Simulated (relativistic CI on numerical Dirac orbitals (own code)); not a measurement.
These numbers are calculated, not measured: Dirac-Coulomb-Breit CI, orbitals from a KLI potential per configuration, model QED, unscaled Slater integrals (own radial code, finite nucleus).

The strongest absorption lines from the ground level of an ion, among the configurations computed and to levels below about 325 eV (vacuum wavelength in nm, gf): 4.0119 (0.038), 4.0488 (0.068), 4.6054 (0.65), 4.6868 (0.59), 4.7174 (0.64), 4.7962 (0.08), 4.8963 (0.089), 5.0441 (0.07).

Question: Which ion is it?
A. Th48+
B. Rn44+
C. Pt36+
D. Rn42+

Answer: B. Rn44+ has 42 electrons and the ground level 4s²4p⁶4d⁶ ³F4; the strongest line goes to 4s²4p⁶4d⁵4f ³G°5. The pattern of lines fixes the number of electrons, and along that sequence the line energies rise steadily with the charge (about as its square where n changes within one kind of shell, about linearly where n is kept but much faster in heavy ions where fine structure, which grows about as Z⁴, sets the gap, and irregularly where shells cross), which fixes Z. Configurations outside the model, such as inner-shell arrays, can give stronger lines. At this charge energies of transitions that change n are usually good to better than 1 %, and those within a shell (Δn = 0) to a few per cent.

LS names give the leading component of a level, which can be under half, so a name can repeat, a term be missing and a line seem to break the LS rules.

The calculation behind this took 4.9 s (wall time) on one thread (processor not recorded).
